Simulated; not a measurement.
A set of 12 reactions (group exchange), with CCSD(T)/CBS values in kJ/mol:

```csv
reaction,ΔE
`CSS[SiH3]` + `BO` → `OB[SiH3]` + `CSS`,82.8
`CSB[TeH]` + `OC=S` → `OC(=S)[TeH]` + `BSC`,86.8
`C[O][Cd][Cl]` + CH₄ → `[CH3][Cd][Cl]` + CH₃OH,5.3
`CC[SiH2][SiH2]F` + GeH₄ → `F[SiH2][GeH3]` + `CC[SiH3]`,-16.4
`[CH3][Ga]([CH3])[SeH]` + `FC1C=N1` → `FC1([SeH])C=N1` + `[CH3][GaH][CH3]`,179.6
`C[N](C)[AlH][NH2]` + `CCCNC` → `CN[CH2][AlH][NH2]` + `CCN(C)C`,116.8
`[SiH3][SiH2][GeH2][GeH2][GeH2][SiH3]` + `BF` → `FB[SiH2][SiH3]` + `[SiH3][GeH2][GeH2][GeH3]`,57.5
`[F][Al]([F])[I]` + `CNC(C)C` → `CC(C)[NH][Al]([F])[F]` + `CI`,23.6
`CC[O][SnH3]` + `CC(C)=O` → `CCCC(C)=O` + `[OH][SnH3]`,-40.9
`OB(F)[SiH2][SiH3]` + `[SiH3]S` → `OB(F)[SiH2]S` + `[SiH3][SiH3]`,3.3
`NBBr` + `C=C` → `C=CBBr` + NH₃,105.5
`CC[Si]O` + `[SiH3][SnH3]` → `C[CH2][SnH2][SiH3]` + `O[SiH]`,18.6
```

Gas-phase electronic energies from the program, PBE0-D4/def2-TZVP geometries. CCSD(T)/CBS is the MP2 limit (def2-TZVPP, def2-QZVPP) plus CCSD(T) − MP2 in def2-TZVPP, frozen cores. This one scheme is used for every species. DFT in def2-TZVPP. B3LYP here is the variant with VWN-RPA as its local correlation; programs differ in this. Elements past krypton have def2 core potentials. For Br, Cd, Ga, Ge, I, Se, Sn, Te outer-core shells are correlated without core-valence functions, which leaves a few kJ/mol of doubt a bond. Scalar relativity is left out up to krypton. Each species was taken in one conformer, which may not be the lowest.

Problem. Give the mean, mean absolute and largest difference (level minus CCSD(T)/CBS, kJ/mol) for: PBE-D4, r2SCAN-D4, PBE0-D4, ωB97X-V, ωB97M-V, PBE, r2SCAN, PBE0, B3LYP, MP2/def2-TZVPP, CCSD/def2-TZVPP, CCSD(T)/def2-TZVPP, HF/def2-QZVPP, MP2/CBS(def2). (Best estimate.)

Solution. The calculation gave: 
```csv
level,mean,mean absolute,largest
PBE-D4,-1.6,5.6,10.8
r2SCAN-D4,0.5,4.3,12.7
PBE0-D4,0.5,4.1,11.2
ωB97X-V,0.2,4.5,8.9
ωB97M-V,0.0,3.1,10.8
PBE,-2.5,7.3,-20.8
r2SCAN,0.2,4.9,-13.6
PBE0,-0.4,6.0,-16.5
B3LYP,-1.1,6.4,-22.5
MP2/def2-TZVPP,0.2,3.0,-8.8
CCSD/def2-TZVPP,0.1,2.3,-5.6
CCSD(T)/def2-TZVPP,-0.4,1.6,-3.8
HF/def2-QZVPP,4.6,8.9,-21.6
MP2/CBS(def2),0.6,3.9,12.3
```

The largest T1 diagnostic in the set is 0.018, for `OC=S` (customary mark 0.02).

CCSD(T)/CBS is a level of theory with its own doubt, and the functionals carry their triple-zeta basis error, so these figures describe this set and don't rank the functionals.

Wall times of runs on species here (4 to 20 atoms): PBE-D4/def2-TZVPP single point (48 runs), 0.3 to 9.5 s each on 2 to 6 threads, plus one NVIDIA H100 GPU for 5 of the runs; B97M-V/def2-TZVPP single point (41 runs), 1 to 20 s each on 2 to 6 threads, plus one NVIDIA H100 GPU for 2 of the runs; MP2/def2-QZVPP single point (37 runs), 3.8 to 48 s each on 2 to 6 threads, plus one NVIDIA H100 GPU for 6 of the runs; PBE0-D4/def2-TZVP vibrational analysis (40 runs), 1.7 s to 3.7 min each on 2 to 4 threads, plus one NVIDIA H100 GPU for 2 of the runs. They ran on various AMD EPYC, Arm Neoverse and Intel Xeon processors (where recorded). Some hosts and some GPUs were shared, and the program was a development build.
